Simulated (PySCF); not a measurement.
Consider `CCB(C)C` (C4H11B). Atom numbers as in the mapped SMILES `[CH3:1][CH2:2][B:3]([CH3:4])[CH3:5]`.

Energies: M06-2X/def2-TZVP (PySCF, density fitting, integration grid level 3) on PBE0-D3(BJ)/def2-SVP structures. Thermal corrections: GFN2-xTB frequencies, unscaled, ideal gas at 298.15 K and 1 bar, quasi-RRHO entropy. These were taken at the GFN2-xTB minima.

**Question.** Rank these bonds by dissociation enthalpy, weakest first.
A. C1–C2
B. C2–H
C. C4–H
D. C1–H

**Answer.** A (339 kJ/mol), B (368 kJ/mol), C (393 kJ/mol), D (411 kJ/mol).

Not ranked, since the method can't order them against a listed neighbour: C2–B3 (411 kJ/mol), B3–C4 (429 kJ/mol).

**Question.** For C1–C2, what are ΔE (electronic) and ΔG(298 K) of the homolysis?

**Answer.** ΔE = 365 and ΔG = 289 kJ/mol, beside ΔH = 339 kJ/mol. The radicals are CH3• and `[CH2]B(C)C`.

Caveats: the order of C2–B3 and C1–H is undecided: the gaps lie inside the method's error (some 10 kJ/mol, one structure a species); the order of C4–H and C2–B3 (ΔE differs by -9, ΔH by -18, ΔG by 5 kJ/mol) hangs on zero-point and thermal terms; in free energy C1–H and B3–C4 (by 7.4 kJ/mol) differ by less than the method's error (some 10 kJ/mol), so that order is undecided.

The PySCF run behind this (16 atoms in its input) needed 6.6 min of wall time on one thread of Intel Xeon Platinum 8488C, with a peak memory of 0.83 GiB. The host was shared with other jobs.
